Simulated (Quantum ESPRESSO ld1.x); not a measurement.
The numbers below are computed, except where a source is named.
Problem. Fm LV, 46 electrons, occupied as [Kr] 4d10. Code: ld1.x of Quantum ESPRESSO 7.5. Model: Dirac Kohn-Sham, PBEsol, spin-unpolarised, spherical densities, point nucleus. Some entries of the table are withheld. Estimate them.

orbital,occ.,eigenvalue (hartree),r(max) (bohr),<1/r> (bohr^-1)
1s1/2,2,-5339.45,0.0069,144.9
2s1/2,2,-1112.26,0.042,37.35
2p1/2,2,-1078.10,(1),37.15
2p3/2,4,-862.982,(2),25.12
3s1/2,2,-361.865,0.120,13.51
3p1/2,2,-346.729,(3),13.36
3p3/2,4,-295.200,(4),10.18
3d3/2,4,(5),(6),10.06
3d5/2,6,(7),(8),9.483
4s1/2,2,-160.253,0.257,6.200
4p1/2,2,-153.425,0.253,(9)
4p3/2,4,-136.959,0.286,(10)
4d3/2,4,-126.802,0.268,4.867
4d5/2,6,-123.643,0.277,4.664

Solution. 
(1) 2p1/2 r(max) (bohr): 0.030
(2) 2p3/2 r(max) (bohr): 0.040
(3) 3p1/2 r(max) (bohr): 0.111
(4) 3p3/2 r(max) (bohr): 0.130
(5) 3d3/2 eigenvalue (hartree): -272.705
(6) 3d3/2 r(max) (bohr): 0.100
(7) 3d5/2 eigenvalue (hartree): -262.792
(8) 3d5/2 r(max) (bohr): 0.104
(9) 4p1/2 <1/r> (bohr^-1): 6.096
(10) 4p3/2 <1/r> (bohr^-1): 4.996

Run time: the run behind this took 0.67 s on one thread (processor not recorded).
